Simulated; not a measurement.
Fm2+, configuration [Xe] 4f14 5d10 5f12 6p6 6d2 (not the ground configuration). All-electron calculation, Dirac Kohn-Sham, BLYP, spin-unpolarised, spherical densities, point nucleus; open shells fill j = l - 1/2 first. Program: a radial shooting solver on a logarithmic mesh with Libxc functionals.

Normalised radial functions P(r) = r R(r) (large component), r in bohr:

r            6s1/2    6p1/2    5f7/2
0.0006852   0.0739   0.0140   0.0000
0.0007977   0.0808   0.0157   0.0000
0.0009286   0.0880   0.0178   0.0000
0.001081    0.0956   0.0201   0.0000
0.001269    0.1040   0.0230   0.0000
0.001477    0.1120   0.0262   0.0000
0.001719    0.1201   0.0299   0.0000
0.002018    0.1284   0.0344   0.0000
0.002349    0.1357   0.0394   0.0000
0.002735    0.1421   0.0452   0.0000
0.003183    0.1472   0.0520   0.0000
0.003736    0.1504   0.0604   0.0000
0.004349    0.1508   0.0696   0.0000
0.005063    0.1477   0.0802   0.0000
0.005942    0.1398   0.0929   0.0000
0.006917    0.1268   0.1064   0.0001
0.008052    0.1077   0.1214   0.0001
0.009374    0.0818   0.1374   0.0002
0.011       0.0467   0.1548   0.0003
0.01281     0.0062   0.1709   0.0005
0.01491    -0.0400   0.1852   0.0009
0.0175     -0.0922   0.1960   0.0015
0.02037    -0.1412   0.1997   0.0026
0.02371    -0.1838   0.1937   0.0043
0.0276     -0.2131   0.1748   0.0072
0.03239    -0.2208   0.1377   0.0122
0.03771    -0.1985   0.0842   0.0197
0.0439     -0.1426   0.0137   0.0312
0.05152    -0.0486  -0.0738   0.0497
0.05998     0.0646  -0.1591   0.0755
0.06982     0.1814  -0.2312   0.1117
0.08129     0.2738  -0.2709   0.1605
0.09539     0.3098  -0.2574   0.2264
0.111       0.2598  -0.1799   0.3014
0.1293      0.1224  -0.0436   0.3835
0.1517     -0.0883   0.1357   0.4664
0.1766     -0.2902   0.2916   0.5261
0.2056     -0.4150   0.3758   0.5480
0.2394     -0.3963   0.3423   0.5128
0.2809     -0.1985   0.1665   0.3985
0.327       0.1082  -0.0943   0.2131
0.3807      0.4185  -0.3609  -0.0348
0.4467      0.6033  -0.5350  -0.3327
0.5201      0.5456  -0.5163  -0.6100
0.6055      0.2522  -0.2989  -0.8390
0.7048     -0.1902   0.0632  -0.9872
0.8271     -0.6609   0.4859  -1.0414
0.9629     -0.9763   0.8129  -1.0037
1.121      -1.0940   0.9931  -0.9009
1.315      -1.0140   1.0050  -0.7517
1.531      -0.8105   0.8800  -0.5967
1.783      -0.5654   0.6810  -0.4483
2.076      -0.3446   0.4680  -0.3186
2.436      -0.1756   0.2766  -0.2086
2.836      -0.0791   0.1469  -0.1305
3.301      -0.0300   0.0676  -0.0756
3.874      -0.0088   0.0250  -0.0386
4.51       -0.0022   0.0080  -0.0182
5.25       -0.0004   0.0021  -0.0075
6.112      -0.0001   0.0004  -0.0026
7.172      0.0000   0.0001  -0.0007
8.35       0.0000   0.0000  -0.0002

6s1/2 (empty): eigenvalue -81.175 eV, 5 radial nodes at r = 0.0131, 0.0551, 0.142, 0.311, 0.662 bohr, <r> = 1.24 bohr, 90 % of the charge inside 1.76 bohr. 6p1/2: eigenvalue -57.197 eV, 4 radial nodes at r = 0.0451, 0.135, 0.311, 0.688 bohr, <r> = 1.37 bohr, 90 % of the charge inside 1.97 bohr. 5f7/2: eigenvalue -25.673 eV, 1 radial node at r = 0.373 bohr, <r> = 1.08 bohr, 90 % of the charge inside 1.72 bohr.

Timing: the calculation behind this needed 0.23 s on one thread (processor not recorded).
